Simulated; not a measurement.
C2H8OSi2 can be A, `[SiH3][SiH]1COC1`, or B, `COC1[SiH2][SiH2]1`.

Computed with an electronic-structure code on PBE0-D4/def2-TZVP structures; ΔE is electronic, products minus reactants. CBS: MP2 limit from def2 TZ/QZ plus the TZ coupled-cluster correction, frozen cores. Functionals use def2-TZVPP. B3LYP here is the variant with VWN-RPA as its local correlation; programs differ in this. Each species was taken in one conformer, which may not be the lowest.

Q: Which is lower in electronic energy at CCSD(T)/CBS, and by how much? (Estimate.)

A: The calculation gave: A, by 15.3 kcal/mol.

Q: Give E(B) − E(A) in kcal/mol with B3LYP-D4, B3LYP, PBE-D4, BLYP-D4, CCSD(T)/def2-SVP, ωB97M-V, CCSD/def2-TZVPP. (Estimate.)

A: Computed: B3LYP-D4 14.9, B3LYP 15.0, PBE-D4 13.5, BLYP-D4 14.1, CCSD(T)/def2-SVP 12.6, ωB97M-V 15.2, CCSD/def2-TZVPP 16.2. None reverses the order clearly.

Q: Does the order hold for the free energy at 298.15 K (harmonic terms from PBE0-D4)? (Estimate.)

A: The calculation gave: Yes: G(B) − G(A) = +15.6 kcal/mol, for one conformer each. Modes under 60 cm⁻¹, often nearly free rotors, make the harmonic entropy too high.

Largest T1 diagnostic: 0.013.

In def2-TZVPP, CCSD(T) changes the Hartree–Fock value by −2.6 kcal/mol (the triples alone add −0.7 kcal/mol) and MP2 changes it by −3.1 kcal/mol. At CCSD(T), def2-SVP lies −2.7 kcal/mol from the extrapolated value and def2-TZVPP +0.2 kcal/mol.

Wall-clock times of runs on species here (13 atoms): BLYP-D4/def2-TZVPP single point (2 runs), 2.4 to 2.7 s each; CCSD(T)/def2-SVP single point (2 runs), 4.7 to 7 s each; wB97M-V/def2-TZVPP single point (2 runs), 11 to 15 s each; CCSD(T)/def2-TZVPP single point (2 runs), 3.6 to 4.2 min each. They ran on 4 threads of Arm Neoverse V1 or Intel Xeon 6975P-C. The hosts were shared, and the program was a development build.
